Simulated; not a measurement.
Consider the cleavage of the Si–B bond: `[SiH3]BO[SiH3]` + `C[SiH2][AlH][OH]` → `C[SiH2][AlH][O][SiH3]` + `BO[SiH3]`.

Isolated molecules relaxed with PBE0-D4/def2-TZVP; ΔE leaves out vibrations. CCSD(T)/CBS is the MP2 limit (def2-TZVPP, def2-QZVPP) plus CCSD(T) − MP2 in def2-TZVPP, frozen cores. Functionals use def2-TZVPP. B3LYP here is the variant with VWN-RPA as its local correlation; programs differ in this. One conformer a species, not always the lowest.

```
             level  ΔE (eV)
           PBE0-D4    -1.20
           ωB97M-V    -1.36
             B3LYP    -1.33
CCSD(T)/def2-TZVPP    -1.35
```

Problem. What does CCSD(T)/CBS give? (An estimate is asked.)

Solution. The program gave: -1.35 eV. The listed levels differ from it by 0.15, -0.01, 0.02, 0.00 eV.

Largest T1 diagnostic among the species: 0.014.

From PBE to PBE0 (25 % exact exchange), in def2-TZVPP and without D4, ΔE moves by −0.11 eV. In def2-TZVPP, CCSD(T) changes the Hartree–Fock value by +0.28 eV (the triples alone add +0.04 eV) and MP2 changes it by +0.20 eV.

CCSD(T)/CBS has its own doubt, a few kJ/mol and more with outer-core shells, so smaller differences from it don't rank the levels.

Wall times of runs on species here (8 to 14 atoms): PBE0-D4/def2-TZVPP single point (4 runs), 1 to 4.3 s each; CCSD(T)/def2-TZVPP single point (4 runs), 11 s to 9.7 min each. They ran on 2 to 4 threads of Arm Neoverse V2 or Intel Xeon Platinum 8488C. The hosts were shared with other jobs. The program was a development build.
